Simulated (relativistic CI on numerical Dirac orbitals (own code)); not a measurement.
**Energy levels of Bk9+**

Calculated at this level of theory: Dirac-Coulomb-Breit CI, KLI orbitals optimised for each configuration, a model potential for QED, unscaled Slater integrals (own radial code, finite nucleus).

CI space (outside the closed core [Xe] 4f14 5d10 6s2): 5f6 6p2, 5f8, 5f7 6d, 5f7 7s, 5f6 7s2. The list is cut by size and lacks configurations that can hold low levels.

| No. | Configuration | Term | J | E (cm⁻¹) | % | Landé g | jj configuration (%) |
| --- | --- | --- | --- | --- | --- | --- | --- |
| 1 | 5f6(5D) 6p2(3P) | 7F | 0 | 0.0 | 38 |  | 5f5/2^6 6p1/2^2 (68) |
| 2 | 5f6(7F) 6p2(1S) | 7F | 1 | 6307.7 | 42 | 1.523 | 5f5/2^5 5f7/2 6p1/2^2 (71) |
| 3 | 5f6(7F) 6p2(1S) | 7F | 2 | 11980.4 | 37 | 1.508 | 5f5/2^4 5f7/2^2 6p1/2^2 (56) |
| 4 | 5f6(7F) 6p2(1S) | 7F | 3 | 16573.8 | 29 | 1.495 | 5f5/2^4 5f7/2^2 6p1/2^2 (42) |
| 5 | 5f6(7F) 6p2(1S) | 7F | 4 | 20339.5 | 24 | 1.483 | 5f5/2^4 5f7/2^2 6p1/2^2 (36) |
| 6 | 5f6(7F) 6p2(1S) | 7F | 5 | 23380.1 | 23 | 1.467 | 5f5/2^4 5f7/2^2 6p1/2^2 (35) |
| 7 | 5f6(7F) 6p2(1S) | 7F | 0 | 24027.0 | 26 |  | 5f5/2^4 5f7/2^2 6p1/2^2 (46) |
| 8 | 5f6(7F) 6p2(1S) | 7F | 6 | 25004.4 | 28 | 1.402 | 5f5/2^5 5f7/2 6p1/2^2 (32) |
| 9 | 5f6(5D) 6p2(1S) | 5D | 1 | 33219.5 | 30 | 1.454 | 5f5/2^4 5f7/2^2 6p1/2^2 (34) |
| 10 | 5f6(5L) 6p2(1S) | 5L | 6 | 34604.5 | 24 | 0.928 | 5f5/2^5 5f7/2 6p1/2^2 (50) |
| 11 | 5f6(3F) 6p2(3P) | 5G | 2 | 39828.5 | 26 | 0.772 | 5f5/2^5 5f7/2 6p1/2^2 (44) |
| 12 | 5f6(5H) 6p2(1S) | 5H | 3 | 41482.1 | 21 | 0.854 | 5f5/2^5 5f7/2 6p1/2^2 (50) |
| 13 | 5f6(5D) 6p2(3P) | 7F | 2 | 41580.4 | 23 | 1.339 | 5f5/2^4 5f7/2^2 6p1/2^2 (48) |
| 14 | 5f6 6p2 | 5I | 5 | 42756.9 | 12 | 1.024 | 5f5/2^4 5f7/2^2 6p1/2^2 (45) |
| 15 | 5f6(5L) 6p2(1S) | 5L | 7 | 43021.2 | 23 | 0.987 | 5f5/2^4 5f7/2^2 6p1/2^2 (82) |
| 16 | 5f6(5H) 6p2(1S) | 5H | 4 | 43432.8 | 16 | 0.958 | 5f5/2^5 5f7/2 6p1/2^2 (41) |
| 17 | 5f6(5L) 6p2(1S) | 5L | 6 | 45677.9 | 13 | 1.083 | 5f5/2^4 5f7/2^2 6p1/2^2 (42) |
| 18 | 5f6 6p2 | 5F | 3 | 47752.7 | 14 | 1.242 | 5f5/2^4 5f7/2^2 6p1/2^2 (52) |
| 19 | 5f6(5L) 6p2(1S) | 5L | 8 | 48455.6 | 20 | 1.054 | 5f5/2^4 5f7/2^2 6p1/2^2 (53) |
| 20 | 5f6(5G) 6p2(1S) | 5G | 4 | 49634.0 | 15 | 1.143 | 5f5/2^4 5f7/2^2 6p1/2^2 (42) |
| 21 | 5f6(5L) 6p2(1S) | 5L | 10 | 50542.3 | 26 | 1.120 | 5f5/2^4 5f7/2^2 6p1/2^2 (74) |
| 22 | 5f6(5G) 6p2(1S) | 5G | 2 | 50829.7 | 15 | 1.100 | 5f5/2^4 5f7/2^2 6p1/2^2 (50) |
| 23 | 5f6(5G) 6p2(1S) | 5G | 5 | 50870.9 | 11 | 1.071 | 5f5/2^4 5f7/2^2 6p1/2^2 (42) |
| 24 | 5f6(5L) 6p2(1S) | 5L | 9 | 51625.8 | 22 | 1.114 | 5f5/2^4 5f7/2^2 6p1/2^2 (44) |
| 25 | 5f6(5D) 6p2(1S) | 5D | 0 | 52262.2 | 35 |  | 5f5/2^3 5f7/2^3 6p1/2^2 (46) |
| 26 | 5f6(5G) 6p2(1S) | 5G | 3 | 52742.3 | 14 | 1.196 | 5f5/2^3 5f7/2^3 6p1/2^2 (38) |
| 27 | 5f6(5H) 6p2(1S) | 5H | 7 | 53152.2 | 18 | 1.151 | 5f5/2^3 5f7/2^3 6p1/2^2 (63) |
| 28 | 5f6(5I) 6p2(1S) | 5I | 4 | 53961.0 | 21 | 0.869 | 5f5/2^4 5f7/2^2 6p1/2^2 (63) |
| 29 | 5f6(5H) 6p2(1S) | 5H | 3 | 54259.7 | 18 | 0.917 | 5f5/2^3 5f7/2^3 6p1/2^2 (49) |
| 30 | 5f6(5K) 6p2(1S) | 5K | 6 | 54602.3 | 13 | 1.087 | 5f5/2^4 5f7/2^2 6p1/2^2 (60) |
| 31 | 5f6(5I) 6p2(1S) | 5I | 5 | 54918.5 | 13 | 1.023 | 5f5/2^4 5f7/2^2 6p1/2^2 (66) |
| 32 | 5f6(5K) 6p2(1S) | 5K | 5 | 55145.3 | 13 | 1.036 | 5f5/2^4 5f7/2^2 6p1/2^2 (50) |
| 33 | 5f6(5G) 6p2(1S) | 5G | 4 | 55527.9 | 15 | 1.039 | 5f5/2^4 5f7/2^2 6p1/2^2 (57) |
| 34 | 5f6(5F) 6p2(1S) | 5F | 1 | 55679.9 | 37 | 0.356 | 5f5/2^3 5f7/2^3 6p1/2^2 (48) |
| 35 | 5f6(5G) 6p2(1S) | 5G | 2 | 58745.5 | 28 | 0.694 | 5f5/2^4 5f7/2^2 6p1/2^2 (47) |
| 36 | 5f6(5H) 6p2(1S) | 5H | 6 | 59597.0 | 14 | 1.102 | 5f5/2^4 5f7/2^2 6p1/2^2 (60) |
| 37 | 5f6(5D) 6p2(1S) | 5D | 4 | 59748.5 | 21 | 1.275 | 5f5/2^3 5f7/2^3 6p1/2^2 (46) |
| 38 | 5f6(5I) 6p2(1S) | 5I | 8 | 59890.3 | 17 | 1.106 | 5f5/2^4 5f7/2^2 6p1/2^2 (53) |
| 39 | 5f6(5K) 6p2(1S) | 5K | 6 | 60412.3 | 16 | 1.036 | 5f5/2^4 5f7/2^2 6p1/2^2 (44) |
| 40 | 5f6(5K) 6p2(1S) | 5K | 7 | 60503.0 | 16 | 1.096 | 5f5/2^4 5f7/2^2 6p1/2^2 (50) |
| 41 | 5f6(5I) 6p2(1S) | 5I | 8 | 60695.4 | 17 | 1.133 | 5f5/2^4 5f7/2^2 6p1/2^2 (47) |
| 42 | 5f6 6p2 | 5H | 3 | 60801.4 | 17 | 0.955 | 5f5/2^3 5f7/2^3 6p1/2^2 (46) |
| 43 | 5f6 6p2 | 5G | 2 | 61068.0 | 15 | 1.136 | 5f5/2^4 5f7/2^2 6p1/2^2 (54) |
| 44 | 5f6(5H) 6p2(1S) | 5H | 5 | 62137.7 | 19 | 1.072 | 5f5/2^3 5f7/2^3 6p1/2^2 (67) |
| 45 | 5f6(3O) 6p2(1S) | 3O | 10 | 62324.6 | 23 | 1.017 | 5f5/2^3 5f7/2^3 6p1/2^2 (71) |

Energies count from the lowest computed level. Percentages are summed over parent terms; the parents shown are those of the largest component, closed shells are left out there. Filled j subshells are mostly left out of the jj labels.

The mean weight of the leading LS term, summed over parents, in these 45 levels is 21 %, and that of the leading jj configuration (from the same eigenvectors) 51 %, so jj coupling describes them better and the LS labels are nominal.

At this charge energies of transitions that change n are usually good to better than 1 %, and those within a shell (Δn = 0) to a few per cent. Terms inside the open d or f shell come out 10 to 20 % too wide with unscaled integrals. Levels and lines within the n = 5 or 6 shells can be off by up to 10 % or somewhat more, and those that change n by about 2 %, since core polarisation is missing.

LS names give the leading component of a level, which can be under half, so a name can repeat, a term be missing and a line seem to break the LS rules.

Time and hardware: the run behind this took 38 s of wall time on one thread (processor not recorded).
